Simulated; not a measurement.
Isolated molecules relaxed with PBE0-D4/def2-TZVP; ΔE leaves out vibrations. CBS: MP2 limit from def2 TZ/QZ plus the TZ coupled-cluster correction, frozen cores. Functionals use def2-TZVPP. B3LYP here is the variant with VWN-RPA as its local correlation; programs differ in this. def2 core potentials past Kr. For Sn outer-core shells are correlated without core-valence functions, which leaves a few kJ/mol of doubt a bond. Each species was taken in one conformer, which may not be the lowest. Close contacts that the SMILES don't draw, and that count in the energies: Sn···O 2.65 Å in `CC(=O)[O][SnH3]`.

Consider the cleavage of the Sn–B bond: `B[B]([SiH3])[SnH3]` + acetic acid → `CC(=O)[O][SnH3]` + `BB[SiH3]`.

```
             level  ΔE (kcal/mol)  difference from CCSD(T)/CBS
       LDA (SPW92)            1.0                          5.4
           BLYP-D4           -5.5                         -1.1
           PBE0-D4           -1.7                          2.7
          BHLYP-D4           -6.4                         -2.0
      CAM-B3LYP-D4           -6.7                         -2.3
            B2PLYP           -5.9                         -1.5
            revPBE           -2.3                          2.1
              BLYP           -5.9                         -1.5
              PBE0           -2.1                          2.3
             B3LYP           -5.9                         -1.5
     HF/def2-TZVPP          -11.3                         -6.9
    MP2/def2-TZVPP           -3.5                          0.9
SCS-MP2/def2-TZVPP           -5.9                         -1.5
   CCSD/def2-TZVPP           -4.7                         -0.3
    MP2/def2-QZVPP           -4.0                          0.4
    CCSD/CBS(def2)           -5.0                         -0.6
       CCSD(T)/CBS           -4.4                            0
```

Largest T1 diagnostic among the species: 0.016.

In def2-TZVPP, CCSD(T) changes the Hartree–Fock value by +7.2 kcal/mol (the triples alone add +0.6 kcal/mol) and MP2 changes it by +7.7 kcal/mol. At CCSD(T), def2-SVP lies −0.7 kcal/mol from the extrapolated value and def2-TZVPP +0.4 kcal/mol. From BLYP to BHLYP (50 % exact exchange), in def2-TZVPP and without D4, ΔE moves by −1.5 kcal/mol.

CCSD(T)/CBS has its own doubt, a few kJ/mol and more with outer-core shells, so smaller differences from it don't rank the levels.

Wall times of runs on species here (8 to 12 atoms): BLYP-D4/def2-TZVPP single point (4 runs), 0.9 to 3 s each; PBE0-D4/def2-TZVPP single point (4 runs), 1.1 to 4.5 s each; B3LYP-D4/def2-TZVPP single point (4 runs), 1.5 to 7.5 s each; CCSD(T)/def2-SVP single point (4 runs), 1.1 to 8.5 s each; PBE0-D4/def2-TZVP relaxation (4 runs), 17 to 70 s each; PBE0-D4/def2-TZVP vibrational analysis (4 runs), 43 s to 4 min each. They ran on 2 to 4 threads of Arm Neoverse V2 or Intel Xeon Platinum 8581C (where recorded). Some hosts were shared with other jobs. The program was a development build.
